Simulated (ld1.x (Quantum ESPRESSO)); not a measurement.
## Scattering properties, PAW potential for Fe

ld1.x (Quantum ESPRESSO) 7.5 input, shortened:

```
&input
   title='Fe', zed=26., rel=2, dft='PBE', iswitch=3,
   config='[Ar] 3d6 4s2 4p0', rel_dist='average'
 /
 &inputp
   pseudotype=3, lpaw=.true., tm=.true., lloc=-1, rcloc=1.10,
   nlcc=.true., new_core_ps=.true., rcore=1.00,
   which_augfun='BG', rmatch_augfun=0.90
 /
6
3S  1  0   2.00   0.00  1.10  1.20  0.0
4S  2  0   2.00   0.00  1.10  1.20  0.0
3P  2  1   6.00   0.00  1.20  1.30  0.0
4P  3  1   0.00   0.00  1.20  1.30  0.0
3D  3  2   6.00   0.00  1.15  1.50  0.0
3D  3  2   0.00  -0.10  1.15  1.50  0.0
 &test
   configts(1)='3s2 3p6 3d6 4s2 4p0'
 /
```

Open shells are filled in proportion to 2j + 1 (rel_dist='average').

The phase is arctan(r·u′/u) with u = r·R(r), unwrapped; energies in Ry, scanned from -9 to 5 Ry. A pole is an energy at which the radial function vanishes at the test radius. The pseudo phase is shifted by a multiple of π to meet the all-electron one at the reference energy, and phase errors are pseudo minus all-electron; the curves can meet again beyond the range given. Levels narrower than the energy grid can be missing from the lists of poles.

```json
{"channel": "s", "radius (bohr)": "1.65", "reference energy (Ry)": "-0.39", "poles, all-electron": "-6.57", "poles, pseudo": "-6.57", "unbroken range about the reference energy with phases within 0.05 rad": "the whole range", "phase error 1 Ry above the reference energy (rad)": "+0.000"}
{"channel": "p1/2", "radius (bohr)": "1.65", "reference energy (Ry)": "-0.10", "poles, all-electron": "-4.01", "poles, pseudo": "-3.98", "unbroken range about the reference energy with phases within 0.05 rad": "-3.8 to 2.1", "phase error 1 Ry above the reference energy (rad)": "-0.004"}
{"channel": "p3/2", "radius (bohr)": "1.65", "reference energy (Ry)": "-0.10", "poles, all-electron": "-3.87", "poles, pseudo": "-5.72, -3.88", "unbroken range about the reference energy with phases within 0.05 rad": "-4.8 to 2.5", "phase error 1 Ry above the reference energy (rad)": "-0.002"}
{"channel": "d3/2", "radius (bohr)": "1.65", "reference energy (Ry)": "-0.56", "poles, all-electron": "0.36", "poles, pseudo": "0.36", "unbroken range about the reference energy with phases within 0.05 rad": "the whole range", "phase error 1 Ry above the reference energy (rad)": "-0.000"}
{"channel": "d5/2", "radius (bohr)": "1.65", "reference energy (Ry)": "-0.55", "poles, all-electron": "0.38", "poles, pseudo": "0.38", "unbroken range about the reference energy with phases within 0.05 rad": "the whole range", "phase error 1 Ry above the reference energy (rad)": "-0.000"}
```

The ghost test of this file was not conclusive.

Phases in the d3/2 channel:

| E (Ry) | all-electron | pseudo |
| --- | --- | --- |
| -9.00 | 1.369 | 1.369 |
| -8.76 | 1.366 | 1.366 |
| -8.52 | 1.363 | 1.363 |
| -8.28 | 1.360 | 1.360 |
| -8.04 | 1.357 | 1.357 |
| -7.80 | 1.353 | 1.353 |
| -7.56 | 1.349 | 1.350 |
| -7.32 | 1.346 | 1.346 |
| -7.08 | 1.342 | 1.342 |
| -6.84 | 1.338 | 1.338 |
| -6.60 | 1.333 | 1.333 |
| -6.36 | 1.328 | 1.329 |
| -6.12 | 1.323 | 1.323 |
| -5.88 | 1.318 | 1.318 |
| -5.64 | 1.312 | 1.312 |
| -5.40 | 1.306 | 1.306 |
| -5.16 | 1.299 | 1.299 |
| -4.92 | 1.292 | 1.292 |
| -4.68 | 1.284 | 1.284 |
| -4.44 | 1.274 | 1.275 |
| -4.20 | 1.265 | 1.265 |
| -3.96 | 1.253 | 1.254 |
| -3.72 | 1.241 | 1.241 |
| -3.48 | 1.226 | 1.226 |
| -3.24 | 1.209 | 1.210 |
| -3.00 | 1.190 | 1.190 |
| -2.76 | 1.165 | 1.166 |
| -2.52 | 1.136 | 1.136 |
| -2.28 | 1.098 | 1.098 |
| -2.04 | 1.047 | 1.047 |
| -1.80 | 0.975 | 0.975 |
| -1.56 | 0.866 | 0.866 |
| -1.32 | 0.683 | 0.683 |
| -1.08 | 0.344 | 0.344 |
| -0.84 | -0.240 | -0.240 |
| -0.60 | -0.835 | -0.835 |
| -0.36 | -1.187 | -1.187 |
| -0.12 | -1.378 | -1.378 |
| 0.12 | -1.493 | -1.493 |
| 0.36 | -1.571 | -1.571 |
| 0.60 | -1.627 | -1.627 |
| 0.84 | -1.672 | -1.672 |
| 1.08 | -1.709 | -1.709 |
| 1.32 | -1.742 | -1.742 |
| 1.56 | -1.772 | -1.772 |
| 1.80 | -1.801 | -1.801 |
| 2.04 | -1.830 | -1.830 |
| 2.28 | -1.859 | -1.859 |
| 2.52 | -1.889 | -1.889 |
| 2.76 | -1.921 | -1.921 |
| 3.00 | -1.957 | -1.956 |
| 3.24 | -1.996 | -1.996 |
| 3.48 | -2.042 | -2.041 |
| 3.72 | -2.095 | -2.093 |
| 3.96 | -2.158 | -2.155 |
| 4.20 | -2.234 | -2.229 |
| 4.44 | -2.328 | -2.321 |
| 4.68 | -2.445 | -2.436 |
| 4.92 | -2.593 | -2.579 |

Cost: the calculation behind this needed 7.8 s of wall time on one thread (processor not recorded).
